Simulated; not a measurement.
`[NH2][Y]([OH])[F]` + HCl → `[NH2][Y]([F])[Cl]` + H₂O at 600 K and 1 bar (ligand exchange at a Y–O bond).

Isolated molecules relaxed with PBE0-D4/def2-TZVP; ΔE leaves out vibrations. CBS: MP2 limit from def2 TZ/QZ plus the TZ coupled-cluster correction, frozen cores. This one scheme is used for every species. Elements past krypton have def2 core potentials. For Y outer-core shells are correlated without core-valence functions, which leaves a few kJ/mol of doubt a bond. Each species was taken in one conformer, which may not be the lowest.

```
            species  CCSD(T)/CBS energy (Eh)  H − E (kJ/mol)  S (J/(mol·K))
`[NH2][Y]([OH])[F]`               -269.91757           155.9          430.4
                HCl               -460.38127            35.4          207.2
`[NH2][Y]([F])[Cl]`               -653.94368           120.8          423.6
                H₂O                -76.37941            76.8          212.8
```

H − E and S are ideal-gas, rigid-rotor, harmonic terms from PBE0-D4/def2-TZVP, for one conformer and one mirror image of each species. 1 Eh = 2625.50 kJ/mol, R = 8.31446 J/(mol·K).

Task: By hand: ΔE, ΔH, ΔS and ΔG.

Result: ΔE = (-653.94368) + (-76.37941) − (-269.91757) − (-460.38127) = -0.02425 Eh = -63.7 kJ/mol. Δ(H − E) = 120.8 + 76.8 − 155.9 − 35.4 = 6.3, so ΔH = -57.4 kJ/mol. ΔS = 423.6 + 212.8 − 430.4 − 207.2 = -1.2 J/(mol·K). ΔG = -57.4 − 600 × (-1.2)/1000 = -56.7 kJ/mol.

Task: By hand: the equilibrium constant, and the temperature at which ΔG would vanish if ΔH and ΔS stayed fixed.

Result: log₁₀ K = −ΔG/(RT ln 10) = 4.9. ΔG = 0 at ΔH/ΔS = 47833 K, far beyond where these terms or the molecules hold.

The number of gas molecules stays the same, so ΔS is small and ΔH decides. A doubt of 5 kJ/mol in ΔE shifts log₁₀ K by 0.4 here. Other conformers and mirror images would add mixing entropy, several J/(mol·K) or more a flexible species. Modes under 60 cm⁻¹, often nearly free rotors, make the harmonic entropy too high. These are equilibria of isolated gas molecules and say nothing of rates. Largest T1 diagnostic: 0.014 (customary marks: 0.02 for closed shells, 0.045 for open ones).

Wall-clock times of runs on species here (2 to 7 atoms): PBE0-D4/def2-TZVP relaxation (4 runs), 0.65 to 54 s each; PBE0-D4/def2-TZVP vibrational analysis (4 runs), 0.8 s to 2.1 min each. They ran on 2 threads (processor not recorded). The program was a development build.
